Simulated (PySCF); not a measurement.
Atom-mapped SMILES (the numbers label the heavy atoms): `[CH3:1][P:2]([CH3:3])(=[NH:4])[N:5]([SiH3:6])[SiH3:7]`. Each H is labelled by its parent atom.

Single conformer, in vacuum, averaged over atoms made equivalent by symmetry, fast rotation or ring inversion, no relativistic terms. Geometry: GFN2-xTB; GIAO PBE0/pcSseg-1 shieldings; PySCF.

Shifts are taken against calculated references (same method and geometry level): ¹³C and ¹H and ²⁹Si vs TMS; ³¹P vs H3PO4; ¹⁵N against NH3.

```tsv
atoms	nucleus	count	Hirshfeld charge	δ (ppm)
Si6/Si7	²⁹Si	2	0.34	?
C1/C3	¹³C	2	-0.17	24.8
P2	³¹P	1	0.44	13.1
H(Si6)/H(Si7)	¹H	6	-0.08	?
H(C1)/H(C3)	¹H	6	0.05	1.48
H(N4)	¹H	1	0.09	0.31
N5	¹⁵N	1	-0.29	25.3
N4	¹⁵N	1	-0.39	62.3
```

Q: Complete the table.

A: 
- H(Si6)/H(Si7): 4.80 ppm, hydrogen on a silicon bonded to N
- Si6/Si7: -55.5 ppm, silicon bonded to N, 3 H

OH/NH shifts are gas-phase values; hydrogen bonding in solution moves them, usually downfield. Shifts are as computed. Against solution values, carbons near 30 ppm lie about +3 ppm off and those near 130 ppm about +5 ppm. Of 1211 compounds with measured shifts, 218 miss one by over three times the rms of a fit or turn the order of signals round; such compounds aren't used in these exercises. Experimental scales use liquid or dissolved standards, which lie at an offset from isolated NH3 (liquid NH3: subtract about 20 ppm) and H3PO4.

Timing: the PBE0/pcSseg-1 NMR shielding run behind this (20 atoms in its input) needed 37 s of wall time on one thread of Arm Neoverse V2, with a peak memory of 0.91 GiB. The host was shared with other jobs.
